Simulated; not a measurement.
Results of a calculation; reference values are marked as such.
Lv, 116 electrons, occupied as [Rn] 5f14 6d10 7s2 7p4 (a chosen configuration; the ground configuration is not known). Level of theory: Dirac Kohn-Sham, B86b exchange with PBE correlation, spin-unpolarised, spherical densities, point nucleus; open shells are shared between the two j in proportion to 2j + 1 (a radial shooting solver on a logarithmic mesh with Libxc functionals).

Unscreened Slater integrals over Kohn-Sham orbitals (eV). Large and small components are both included.

integral           value
F0(7p3/2,7p3/2)   7.3221
F2(7p3/2,7p3/2)   3.8985
F0(7p3/2,7p1/2)   8.4283
G2(7p3/2,7p1/2)   3.4977
F0(7p3/2,7s1/2)   8.7997
G1(7p3/2,7s1/2)   3.2802
F0(7p3/2,6d5/2)   9.1596
F2(7p3/2,6d5/2)   2.8182
G1(7p3/2,6d5/2)   1.0545
G3(7p3/2,6d5/2)  0.87524
F0(7p1/2,7p1/2)   10.510
F0(7p1/2,7s1/2)   11.376
G1(7p1/2,7s1/2)   7.5661
F0(7p1/2,6d5/2)   12.357
G3(7p1/2,6d5/2)   2.8516
F0(7s1/2,7s1/2)   12.554
F0(7s1/2,6d5/2)   14.047
G2(7s1/2,6d5/2)   5.0487
F0(6d5/2,6d5/2)   16.862
F2(6d5/2,6d5/2)   9.0476
F4(6d5/2,6d5/2)   6.1210

The run behind this took 0.25 s on one thread (processor not recorded).
